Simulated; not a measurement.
Species: HBF, SMILES `[BH-]F` (charge -1, multiplicity 1).

Task: Give a relaxed geometry from PBE0-D3(BJ)/def2-TZVPD.

Result: The end point of this relaxation (outside a Z-matrix the atoms follow the SMILES, hydrogens last).
Z-matrix (Å, degrees):
```
B
F 1 1.3823
H 1 1.2758 2 103.80
```
